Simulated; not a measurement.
Start from `[CH3][Ta]([NH2])([F])=[S]` and change one atom or group to get `[CH3][Ta]([F])([F])=[S]`.

PBE0-D4/def2-TZVP geometries, multiplicity 1. Each molecule was computed in one conformer, which needn't be the lowest.

Elements past krypton have def2 core potentials.

```tsv
property	`[CH3][Ta]([NH2])([F])=[S]`
HOMO–LUMO gap (PBE/def2-TZVPP) / eV	3.87
size of the dipole moment (ωB97M-V/def2-TZVPP) / D	4.03
LUMO energy (ωB97M-V/def2-TZVPP) / eV	0.52
HOMO energy (ωB97M-V/def2-TZVPP) / eV	-9.60
HOMO–LUMO gap (ωB97M-V/def2-TZVPP) / eV	10.12
HOMO energy (PBE/def2-TZVPP) / eV	-6.31
```

Q: What does the change do to each property? (Best estimate.)

A: The calculation gave: 
| property | `[CH3][Ta]([F])([F])=[S]` | shift |
| --- | --- | --- |
| HOMO–LUMO gap (PBE/def2-TZVPP) / eV | 3.85 | -0.02 |
| size of the dipole moment (ωB97M-V/def2-TZVPP) / D | 2.64 | -1.39 |
| LUMO energy (ωB97M-V/def2-TZVPP) / eV | 0.12 | -0.40 |
| HOMO energy (ωB97M-V/def2-TZVPP) / eV | -10.00 | -0.40 |
| HOMO–LUMO gap (ωB97M-V/def2-TZVPP) / eV | 10.12 | 0.00 |
| HOMO energy (PBE/def2-TZVPP) / eV | -6.70 | -0.39 |

The zero-point energy changes by -60.9 kJ/mol with -6 modes. Dipoles are sizes alone; their direction can turn.

Positive LUMOs are unbound, so they and the gaps depend on the basis.

Wall times of runs on species here (8 to 10 atoms): PBE0-D4/def2-TZVPP single point (2 runs), 2.7 to 4 s each; B97M-V/def2-TZVPP single point (2 runs), 9 to 13 s each; PBE0-D4/def2-TZVP relaxation (2 runs), 19 to 31 s each; PBE0-D4/def2-TZVP vibrational analysis (2 runs), 97 s to 3 min each. They ran on 4 threads of Arm Neoverse V1 or Arm Neoverse V2. The hosts were shared, and the program was a development build.
